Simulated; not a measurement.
Bond length: PBE against PBE0 for 7 species with Cl–Si bonds (Å; each level at its own relaxed geometries; where no basis is named, def2-TZVP; DFT functionals carry a dispersion term only where D3 is named).

```json
[
 {"species": "SiHCl3, singlet", "quantity": "mean Cl–Si bond", "PBE": "2.047", "PBE0": "2.030", "PBE − PBE0": "+0.017"},
 {"species": "SiCl2, singlet", "quantity": "mean Cl–Si bond", "PBE": "2.099", "PBE0": "2.078", "PBE − PBE0": "+0.021"},
 {"species": "Cl2H2OSi2, Cl[Si@@H]1O[Si@@H]1Cl (Cs), singlet", "quantity": "mean Cl–Si bond", "PBE": "2.054", "PBE0": "2.037", "PBE − PBE0": "+0.017"},
 {"species": "Si(Me)2Cl2 (SMILES C[Si](C)(Cl)Cl), singlet", "quantity": "mean Cl–Si bond", "PBE": "2.076", "PBE0": "2.059", "PBE − PBE0": "+0.017"},
 {"species": "Si(Me)Cl3, singlet", "quantity": "mean Cl–Si bond", "PBE": "2.057", "PBE0": "2.040", "PBE − PBE0": "+0.017"},
 {"species": "SiCl(OH)3, singlet", "quantity": "mean Cl–Si bond", "PBE": "2.078", "PBE0": "2.060", "PBE − PBE0": "+0.018"},
 {"species": "SiF2Cl2, singlet", "quantity": "mean Cl–Si bond", "PBE": "2.024", "PBE0": "2.008", "PBE − PBE0": "+0.016"}
]
```

Over these rows PBE lies above PBE0 in 7 and below it in 0. Mean signed difference +0.018 Å (median +0.017), mean absolute 0.018 Å. Range: +0.016 (SiF2Cl2, singlet) to +0.021 (SiCl2, singlet); nearest: SiF2Cl2, singlet.

PBE0 is itself an approximate functional, so these are differences between two approximations. How the rows were picked: each rests on the lowest structure that PBE0 found for a species, here main-group singlets alone whose bonds of this kind lie within 0.06 Å of each other, and only if it has the bonds drawn (isomer and cluster sets apart). 7 such values of this class stand on points that pass the checks (modes over 15 cm⁻¹, clear bonding, no singlet with degenerate open orbitals and, where defined, T1 under 0.022 for singlets or 0.03 for open shells and <S²> within 0.1 of the pure value); species with a large T1 in CCSD(T) are not taken. For 7 of them PBE reaches like points (same bonds, angles within 12°, torsions within 30°, angle sums at three-coordinate atoms within 8°) that pass too. All of them are shown. Differences are taken before rounding.
